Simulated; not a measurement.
Kinetic energies: the exact non-interacting value of the Kohn-Sham orbitals and orbital-free approximations, as 100 (|E| - |E exact|)/|E exact|, negative where the magnitude is too small. Species: No2+ [Rn] 5f14; Ni10+ [Ar]. Calculated with a radial shooting solver on a logarithmic mesh with Libxc functionals: non-relativistic Kohn-Sham, r2SCAN, spin-polarised, spherical densities, point nucleus; meta-GGA in the generalised Kohn-Sham scheme. Every spin shell is full or empty, so the densities are truly spherical. Functionals are evaluated on that one density, not self-consistently.

| functional | No2+ | Ni10+ |
|---|---|---|
| exact (hartree) | 32788.6 | 1470.10 |
| Thomas-Fermi | -4.25 | -6.74 |
| von Weizsacker | -67.38 | -47.35 |
| TF + vW/9 | -0.63 | -0.89 |
| TF + vW/5 | +2.27 | +3.79 |
| LC94 | +0.05 | -0.16 |
| APBEK | +0.06 | -0.06 |
| revAPBEK | +0.18 | +0.21 |
| LKT | +14.54 | +25.33 |
| PG1 | +11.31 | +20.21 |
| Ernzerhof | -0.44 | -0.41 |

Run times: of two timed runs behind this, the shorter took 0.09 s of wall time and the longer 0.23 s, on one thread (processor not recorded).
